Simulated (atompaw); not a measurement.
Building the PAW (atompaw) potential for bromine (PBE, scalar-relativistic).

atompaw 4.2.0.5 was run on this input:

```
Br 35
GGA-PBE scalarrelativistic loggrid 1500 logderivrange -19 5 601
4 4 3 0 0 0
4 1 5
0 0 0
c
c
v
v
c
v
v
v
2
1.00 0.80 0.80 0.60
n
n
y
-1.2
n
custom polynom2 7 10 vanderbiltortho besselshape
3 0.5 ultrasoft
0.65
0.80
0.90
0.85
1.00
1.00
PWSCFOUT
UPFDX 0.0125d0 UPFXMIN -7.d0 UPFZMESH 35.d0
END
```

Command:

```bash
atompaw < Br.input > Br.log
```

The program printed (summary file):

```
[... start of the log left out ...]
   Valence                  :     -947.41820467341392

 PAW parameters:
       lmax =            2
         rc =    1.0074444215676432
        irc =          984
   rc_shape =   0.80128661722843642
    rc_vloc =   0.80128661722843642
    rc_core =   0.60057280694395432
   Vloc: Non norm-conserving form with l= 3;e=   5.0000E-01
   Projector type: improved polynomial pseudization + Vanderbilt ortho.
   Bessel compensation charge shape zeroed at   8.0129E-01

 Number of basis functions     6
 No.   n  nodes  l      Energy         Cp coeff         Occ
  1    3    2    0   -0.1749820E+02 -0.6515846E-01  0.2000000E+01
  2    4    3    0   -0.1479856E+01  0.6529166E+01  0.2000000E+01
  3    3    1    1   -0.1275143E+02 -0.7531451E+00  0.6000000E+01
  4    4    2    1   -0.5776783E+00 -0.4082528E+01  0.5000000E+01
  5    3    0    2   -0.4903683E+01  0.5435293E+00  0.1000000E+02
  6  999    1    2   -0.1200000E+01  0.6465515E+00  0.0000000E+00

 Eigenvalues of overlap operator (in the basis of projectors):
    1       -1.74039935E+05
    2       -1.54112134E+02
    3        1.09735614E+01
    4        2.32683246E+03
    5        1.85805144E+04
    6        2.47541979E+06

The overlap operator has at least one negative eigenvalue!
It might be not positive definite...
Program is stopping.
This probably means that your projectors are too similar
or that your PAW basis is incomplete.
Advice: try to change your input parameters (f.i. : reference energies).
```

The run stopped because the overlap operator built from these waves and projectors is not positive definite.

The run took about 5.3 s on one core of a shared server CPU.
